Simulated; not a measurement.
The mean radii <r> (bohr) of the occupied orbitals of an atom or ion are listed with their occupations. Method: scalar-relativistic Kohn-Sham, PBE, spin-polarised, spherical densities, point nucleus; computed with a radial shooting solver on a logarithmic mesh with Libxc functionals.

orbital  occ.      <r>
1s up       1  0.01119
1s down     1  0.01119
2s up       1  0.04696
2s down     1  0.04696
2p up       3  0.04577
2p down     3  0.04577
3s up       1   0.1218
3s down     1   0.1218
3p up       3   0.1295
3p down     3   0.1295
3d up       5   0.1187
3d down     5   0.1187
4s up       1   0.2609
4s down     1   0.2609
4p up       3   0.2876
4p down     3   0.2876
4d up       5   0.2969
4d down     5   0.2969
4f up       7   0.2851
4f down     7   0.2851
5s up       1   0.5242
5s down     1   0.5243
5p up       3   0.6000
5p down     3   0.5999
5d up       5   0.6885
5d down     5   0.6874
6s up       1    1.131
6s down     1    1.124
6p up       3    1.419
6p down     1    1.416
5f up       7   0.9284
5f down     7   0.9166
7s up       1    2.726
6d up       2    2.093
7s down     1    2.808
7d up       2    7.353

Name the element and its charge. Open shells, if any, are filled with parallel spins first.

Answer. Z = 104, rutherfordium, charge 0: Rf in [Hg] 5f14 6p4 6d2 7s2 7d2. The 1s radius gives Z: for a bare nucleus <r> = (2 gamma + 1)/(2Z) with gamma = sqrt(1 - (Z/c)^2), 0.01107 bohr for Z = 104, and screening makes it slightly larger (0.01119 here). The occupations add up to 104, and the charge is Z minus that.

Cost: the calculation behind this took 0.58 s of wall time on one thread (processor not recorded).
